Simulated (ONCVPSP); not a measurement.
## Logarithmic derivatives: Ac, ONCV

```
Element                 : Ac
Generator               : ONCVPSP 4.0.1
Type                    : optimised norm-conserving Vanderbilt (ONCV)
Functional              : PBE
Relativity              : scalar-relativistic
Frozen core             : [Xe] 4f14 5d10
Valence charge          : 11
Reference configuration : 6s2 6p6 6d1 7s1 (charge +1)
Partial waves           : 6s+7s: rc 3.05 bohr, ncon 4, nbas 7, qcut 3.1 1/bohr, 2 projectors; 6p: rc 2.30 bohr, ncon 4, nbas 8, qcut 2.9 1/bohr, 2 projectors, debl 3.1 Ha; 6d: rc 3.45 bohr, ncon 4, nbas 9, qcut 3.8 1/bohr, 2 projectors, debl 3.7 Ha; f scattering state at 0.04 Ha: rc 2.75 bohr, ncon 5, nbas 8, qcut 4.6 1/bohr, 2 projectors, debl 2.9 Ha
Local potential         : polynomial inside 1.70 bohr (lpopt 3, dvloc0 0 Ha)
Core correction         : none
```

In the f channel the program set the typed energies aside and used -0.206, 2.694 Ha.

The phase is arctan(r·R′/R) of the radial function R(r), unwrapped; energies in Ha, scanned from -3 to 5 Ha. A pole is an energy at which the radial function vanishes at the test radius. The pseudo phase is shifted by a multiple of π to meet the all-electron one at the reference energy, and phase errors are pseudo minus all-electron; the curves can meet again beyond the range given. Levels narrower than the energy grid can be missing from the lists of poles.

**Question.** For each channel, where are the poles, and over which energies does the pseudopotential scatter like the atom?

**Answer.**

| channel | radius (bohr) | reference energy (Ha) | poles, all-electron | poles, pseudo | unbroken range about the reference energy with phases within 0.05 rad | phase error 1 Ha above the reference energy (rad) |
| --- | --- | --- | --- | --- | --- | --- |
| s | 3.10 | -0.32 | -1.66, 1.12 | -1.66, 0.70, 1.36, 4.98 | below 0.6 | -0.071 |
| p | 2.34 | -0.95 | -0.15 | -0.15, 4.40 | below 4.3 | -0.001 |
| d | 3.49 | -0.27 | 0.05, 2.24 | 0.05, 2.19, 4.90 | below 0.6 | -0.126 |
| f | 2.80 | -0.21 | -0.04, 2.36 | -0.04, 2.36 | below 0.6 | +0.092 |

Note: no bound ghost flagged; GHOST(+) flagged for s at 20.7 eV, p at 129.3 eV.

Phases in the f channel:

```tsv
E (Ha)	all-electron	pseudo
-2.98	1.398	1.397
-2.54	1.380	1.380
-2.10	1.356	1.356
-1.66	1.320	1.320
-1.22	1.259	1.260
-0.78	1.113	1.115
-0.34	-0.201	-0.197
0.10	-1.730	-1.727
0.54	-2.280	-2.246
0.98	-3.964	-3.911
1.42	-4.473	-4.463
1.86	-4.621	-4.618
2.30	-4.703	-4.702
2.74	-4.772	-4.772
3.18	-4.862	-4.859
3.62	-5.071	-5.035
4.06	-6.496	-5.914
4.50	-7.540	-7.383
4.94	-7.704	-7.634
```

Run time: the ONCVPSP run behind this took 6 s (wall time) on one thread (processor not recorded).
